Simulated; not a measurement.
All-electron atom: Hf2+ in [Kr] 4d10 4f14 5s2 5p4 5d2 6p2 (not the ground configuration). All-electron calculation, scalar-relativistic Kohn-Sham, PBE, spin-polarised, spherical densities, finite nucleus; open shells are filled with parallel spins first (spin-orbit coupling, left out, can overturn this in heavy ions); Fermi nuclear charge, rms radius 5.347 fm. Program: a radial shooting solver on a logarithmic mesh with Libxc functionals.

Local quantities along the radius. ELF = 1/(1 + alpha^2) is the electron localisation function; alpha = (tau - tau_W)/tau_unif compares the Pauli kinetic energy density with that of the uniform gas (summed over spins); -r V(r) is the screened charge that the Kohn-Sham potential of spin up presents (atomic units). tau is taken from the large components.

| r (bohr) | ELF | alpha | -r V(r) |
|---|---|---|---|
| 0.001494 | 0.999 | 0.02555 | 71.39 |
| 0.00174 | 0.999 | 0.02685 | 71.28 |
| 0.002025 | 0.999 | 0.02854 | 71.15 |
| 0.002358 | 0.999 | 0.03071 | 71.00 |
| 0.002745 | 0.999 | 0.03351 | 70.83 |
| 0.003195 | 0.999 | 0.03716 | 70.63 |
| 0.00375 | 0.998 | 0.04224 | 70.38 |
| 0.004365 | 0.998 | 0.04871 | 70.11 |
| 0.005082 | 0.997 | 0.05748 | 69.80 |
| 0.005916 | 0.995 | 0.06963 | 69.44 |
| 0.006887 | 0.993 | 0.08682 | 69.03 |
| 0.008018 | 0.988 | 0.1118 | 68.56 |
| 0.009334 | 0.978 | 0.1492 | 68.03 |
| 0.01087 | 0.959 | 0.2065 | 67.42 |
| 0.01265 | 0.919 | 0.2960 | 66.73 |
| 0.01473 | 0.840 | 0.4365 | 65.95 |
| 0.01714 | 0.703 | 0.6497 | 65.07 |
| 0.01996 | 0.531 | 0.9406 | 64.08 |
| 0.02324 | 0.391 | 1.249 | 62.97 |
| 0.02705 | 0.331 | 1.422 | 61.73 |
| 0.03149 | 0.359 | 1.335 | 60.37 |
| 0.03666 | 0.466 | 1.070 | 58.88 |
| 0.04268 | 0.606 | 0.8069 | 57.24 |
| 0.04968 | 0.709 | 0.6411 | 55.44 |
| 0.05784 | 0.743 | 0.5880 | 53.46 |
| 0.06733 | 0.699 | 0.6559 | 51.32 |
| 0.07839 | 0.567 | 0.8731 | 49.00 |
| 0.09199 | 0.400 | 1.226 | 46.39 |
| 0.1071 | 0.344 | 1.380 | 43.76 |
| 0.1247 | 0.435 | 1.139 | 41.05 |
| 0.1451 | 0.605 | 0.8086 | 38.24 |
| 0.169 | 0.715 | 0.6321 | 35.32 |
| 0.1967 | 0.708 | 0.6426 | 32.34 |
| 0.229 | 0.547 | 0.9107 | 29.32 |
| 0.2666 | 0.312 | 1.486 | 26.27 |
| 0.3103 | 0.273 | 1.631 | 23.27 |
| 0.3613 | 0.463 | 1.077 | 20.42 |
| 0.4206 | 0.660 | 0.7185 | 17.61 |
| 0.4896 | 0.713 | 0.6343 | 14.97 |
| 0.57 | 0.657 | 0.7222 | 12.61 |
| 0.6636 | 0.519 | 0.9629 | 10.60 |
| 0.7725 | 0.379 | 1.279 | 8.923 |
| 0.8994 | 0.342 | 1.387 | 7.587 |
| 1.047 | 0.412 | 1.194 | 6.538 |
| 1.219 | 0.501 | 0.9983 | 5.684 |
| 1.419 | 0.501 | 0.9980 | 4.970 |
| 1.652 | 0.378 | 1.282 | 4.371 |
| 1.923 | 0.219 | 1.887 | 3.882 |
| 2.257 | 0.165 | 2.253 | 3.492 |
| 2.627 | 0.251 | 1.729 | 3.291 |
| 3.058 | 0.431 | 1.149 | 3.154 |
| 3.561 | 0.545 | 0.9145 | 2.967 |
| 4.145 | 0.521 | 0.9587 | 2.736 |
| 4.826 | 0.375 | 1.292 | 2.582 |
| 5.618 | 0.173 | 2.183 | 2.523 |
| 6.54 | 0.044 | 4.679 | 2.433 |
| 7.613 | 0.006 | 13.08 | 2.283 |
| 8.863 | 0.000 | 49.05 | 2.149 |

On this mesh the ELF has minima near r = 0.027, 0.11, 0.31, 0.90, 2.3 bohr, which separate the shells, and maxima near 0.058 (0.74), 0.17 (0.71), 0.49 (0.71), 1.4 (0.50), 3.6 (0.54).

Self-consistent cycle (total energy in hartree, residual of the potential): 1: -15053.45922, 1e+01; 2: -15069.48529, 6e+00; 3: -15072.26939, 1e+00; 4: -15072.04389, 1e+00; 5: -15072.35817, 3e-01; 6: -15072.37258, 1e-01; 7: -15072.37379, 7e-02; 8: -15072.37464, 6e-04; 9: -15072.37465, 6e-04; 10: -15072.37465, 3e-04; 11: -15072.37465, 3e-05; 12: -15072.37465, 3e-06; 13: -15072.37465, 1e-07; 14: -15072.37465, 5e-08; 15: -15072.37465, 2e-08; 16: -15072.37465, 9e-09.

The calculation behind this took 0.5 s of wall time on one thread of Intel Xeon Platinum 8259CL. The host was shared, so the time is rough.
